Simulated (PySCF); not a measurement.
H4Al2F4N2, singlet, geometry from GFN2-xTB (such geometries of metal compounds can be far from the true shape). Base run: CAMB3LYP/STO-3G (PySCF).

The PySCF input:
```python
from pyscf import gto, scf, dft

mol = gto.M(
    atom='''
Al    1.339603   -0.037544   -0.022902
Al   -1.339603    0.037544    0.022902
N     0.038978    1.403019   -0.020033
H     0.041657    2.001721   -0.844829
H     0.070192    2.024234    0.787344
F     2.126853   -0.038813    1.419935
F     2.075949   -0.078974   -1.491787
N    -0.038978   -1.403019    0.020033
H    -0.070192   -2.024234   -0.787344
H    -0.041657   -2.001721    0.844829
F    -2.075949    0.078974    1.491787
F    -2.126853    0.038813   -1.419935
''',
    basis='sto-3g',
    charge=0,
    spin=0,
    verbose=4,
)

mf = dft.RKS(mol)
mf.xc = 'camb3lyp'
mf.kernel()
```

Variants of this job, named by their change:

```
change                                                                                                                  ΔE vs base (mEh)  fitting functions
----------------------------------------------------------------------------------------------------------------------  ----------------  -----------------
base                                                                                                                               0.000                  -
auxbasis = cc-pvtz-ri                                                                                                                  …                  …
auxbasis = even-tempered beta=1.6                                                                                                 -2.232                682
auxbasis = def2-universal-jfit                                                                                                     376.4                440
exchange = seminumerical (SGX) (with mf = sgx.sgx_fit(mf, auxbasis='def2-universal-jfit'); with mf.with_df.dfj = True)            -5.332                440
auxbasis = def2-tzvp-ri                                                                                                           -5.131                742
auxbasis = def2-svp-ri                                                                                                                 …                  …
auxbasis = cc-pvtz-jkfit                                                                                                          -0.754                836
auxbasis = cc-pvdz-jkfit                                                                                                          -0.769                736
auxbasis = autoaux                                                                                                                     …                  …
```

What belongs in the gaps?


- auxbasis = cc-pvtz-ri, ΔE vs base (mEh): -4.224
- auxbasis = cc-pvtz-ri, fitting functions: 850
- auxbasis = def2-svp-ri, ΔE vs base (mEh): 33.698
- auxbasis = def2-svp-ri, fitting functions: 468
- auxbasis = autoaux, ΔE vs base (mEh): -2.520
- auxbasis = autoaux, fitting functions: 622

A fitting set is made for a task (jfit for Coulomb, jkfit for Coulomb and exchange, ri for correlation) and for a family of orbital bases.
